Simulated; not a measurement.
`[CH3][In]([NH2])[SH]` + H₂Te → `[CH3][In]([NH2])[TeH]` + H₂S  (ligand exchange at the In–S bond)

Computed with an electronic-structure code on PBE0-D4/def2-TZVP structures; ΔE is electronic, products minus reactants. CCSD(T)/CBS adds triple-zeta CCSD(T) − MP2 to the extrapolated MP2 energy (def2 sets, frozen cores). This one scheme is used for every species. Elements past krypton have def2 core potentials. For In, Te outer-core shells are correlated without core-valence functions, which leaves a few kJ/mol of doubt a bond. Each species was taken in one conformer, which may not be the lowest.

```
                species  CCSD(T)/CBS(def2) energy (Eh)
 `[CH3][In]([NH2])[SH]`                     -684.00330
                   H₂Te                     -268.91024
`[CH3][In]([NH2])[TeH]`                     -553.95599
                    H₂S                     -398.97279
```

(1) Work out ΔE.

Largest T1 diagnostic among the species: 0.013.

## Answers

(1) ΔE = (-553.95599) + (-398.97279) − (-684.00330) − (-268.91024) = -0.01524 Eh = -40.0 kJ/mol.

Leaving LDA and LC-ωPBE aside and taking each functional with its dispersion term where it has one, the values, not all of them listed here, spread over 14.3 kJ/mol, from BHLYP-D4 to B97M-V. From BLYP to BHLYP (50 % exact exchange), in def2-TZVPP and without D4, ΔE moves by −3.2 kJ/mol.

Wall times of runs on species here (3 to 10 atoms): PBE0-D4/def2-TZVPP single point (4 runs), 0.25 to 9 s each on 2 to 4 threads; PBE0-D4/def2-TZVP vibrational analysis (4 runs), 1.5 s to 2.3 min each on 2 to 4 threads, plus one NVIDIA H100 GPU for one of the runs. They ran on AMD EPYC 7R13 or Intel Xeon 6975P-C (where recorded). Some hosts and some GPUs were shared, so the times are rough. The program was a development build.
